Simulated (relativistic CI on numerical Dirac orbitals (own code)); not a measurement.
## Calculated levels, Rf LXXIII

These numbers are calculated, not measured: Dirac-Coulomb-Breit CI, orbitals from a KLI potential per configuration, model QED (radiative potential, 1s self-energy scaled to tabulated hydrogen-like ionisation energies), unscaled Slater integrals (own radial code, finite nucleus).

Configurations in the expansion (outside the closed core [Ar] 3d10): 4s2.4p2, 4s2.4p.4d, 4s.4p3, 4s2.4d2, 4s2.4p.4f, 4p4, 4s.4p2.4d, 4s2.4f2, 4s.4p2.4f, 4p2.4d2, 4s2.4d.4f, 4s.4p.4d2, 4p3.4d, 4p2.4f2, 4s.4p.4d.4f, 4p3.4f, 4s.4p.4f2, 4s2.4d.5s, 4s2.4p.5s, 4p2.4d.4f, 4s2.4f.5s, 4s2.4p.5p, 4s.4p.4d.5s, 4p3.5s, 4s2.4p.5d, 4s.4p2.5s, 4s.4p.4f.5s, 4s2.4p.5f, 4s2.4p.5g, 4p2.4d.5s, 4s.4p2.5p, 4s2.5s2, 4p2.4f.5s, 4s.4p2.5d, 4s2.4p.6s, 4s.4p2.5f. Levels of other configurations are missing.

The lowest level is 4s2.4p2 3P_0, with 68 % of that term; Hund's rules for 4s2.4p2 give 3P with J = 0, in agreement.

```tsv
No.	Configuration	Term	J	E (Ry)	%	Next component (%)	Lifetime (s)
1	4s2.4p2	3P	0	0.000	68	32 1S	
2	4s2.4p2	3P	1	44.917	100		7.81e-10
3	4s2.4p2	1D	2	45.403	66	34 3P	4.29e-09
4	4s.4p3	3P°	2	58.568	49	24 5S°	1.24e-11
5	4s.4p3	1P°	1	60.282	29	29 3D°	1.25e-13
6	4s2.4p.4d	3F°	2	64.273	75	20 1D°	1.66e-11
7	4s2.4p.4d	3D°	1	66.732	48	30 1P°	3.55e-14
8	4s2.4p.4d	3P°	2	74.193	47	34 3D°	5.75e-13
9	4s2.4p.4d	3F°	3	74.339	48	30 1F°	7.21e-13
10	4s.4p2.4d	3D	1	78.110	47	35 5F	5.71e-12
11	4s.4p2.4d	3D	2	78.619	30	16 3F	5.64e-12
12	4s.4p2.4d	3D	3	87.710	38	17 5D	7.07e-13
13	4s.4p2.4d	3D	2	88.702	26	25 3F	6.52e-13
14	4s2.4p2	3P	2	90.708	65	34 1D	1.05e-10
15	4s2.4p2	1S	0	91.830	67	32 3P	1.58e-10
16	4s2.4p.4f	3G	3	94.724	73	19 1F	9.01e-13
17	4s2.4p.4f	3F	2	95.566	45	32 1D	9.32e-13
18	4s2.4p.4f	3D	3	97.957	53	30 3F	1.42e-12
19	4s2.4p.4f	3G	4	97.997	42	32 1G	1.84e-12
20	4s.4p3	3D°	2	102.821	50	47 5S°	2.99e-13
21	4s.4p3	3D°	3	103.956	97	1 4s2.4p.4d 3F°	3.63e-13
22	4s.4p3	3P°	0	104.601	95	5 4s2.4p.4d 3P°	1.65e-13
23	4s.4p3	3P°	1	105.652	41	19 3S°	9.75e-14
24	4s.4p3	1D°	2	105.717	70	13 3D°	7.06e-14
25	4s.4p3	3S°	1	105.972	35	25 3D°	5.28e-14
26	4s.4p2.4f	3F°	2	108.679	45	31 5G°	6.72e-13
27	4s.4p2.4f	3F°	3	108.865	30	15 3G°	8.25e-13
28	4s2.4p.4d	3D°	2	111.268	48	20 1D°	3.94e-14
29	4s2.4p.4d	3F°	3	111.381	50	37 1F°	6.19e-14
30	4s2.4p.4d	3P°	0	111.478	94	5 4s.4p3 3P°	5.00e-14
31	4s2.4p.4d	3P°	1	111.492	53	37 3D°	4.70e-14
32	4s.4p2.4f	3F°	4	111.610	40	17 5D°	1.63e-12
33	4s.4p2.4f	3F°	3	112.089	25	24 3G°	1.36e-12
34	4s2.4p.4d	3F°	4	118.579	99		2.83e-10
35	4p4	3P	2	119.295	57	28 1D	8.93e-14
36	4s2.4p.4d	3P°	2	119.307	43	43 1D°	9.15e-13
37	4p4	1S	0	120.301	53	28 3P	9.27e-14
38	4s2.4p.4d	3D°	3	120.670	65	32 1F°	3.30e-13
39	4s2.4p.4d	1P°	1	121.094	62	26 3P°	4.96e-13
40	4s.4p2.4d	5D	1	121.823	49	23 5F	2.53e-12
41	4s.4p2.4d	5D	0	121.862	76	14 3P	5.05e-13
42	4s.4p2.4d	5F	2	121.919	42	22 3F	3.52e-13
43	4s.4p2.4d	5F	3	122.252	41	36 3F	1.64e-12
44	4s.4p2.4d	3G	4	123.311	33	27 3F	7.24e-12
45	4s.4p2.4d	3F	2	124.198	61	13 3P	9.30e-14
```

Energies count from the lowest computed level; ° marks odd parity; lifetimes are radiative, by E1, M1, E2, M2 decay to levels of this space only.

The mean weight of the leading LS term, summed over parents, in these 45 levels is 55 %, and that of the leading jj configuration (from the same eigenvectors) 97 %, so jj coupling describes them better and the LS labels are nominal.

At this charge energies of transitions that change n are usually good to better than 1 %, and those within a shell (Δn = 0) to a few per cent.

LS names give the leading component of a level, which can be under half, so a name can repeat, a term be missing and a line seem to break the LS rules.

The calculation behind this took 2 s (wall time) on one thread (processor not recorded).
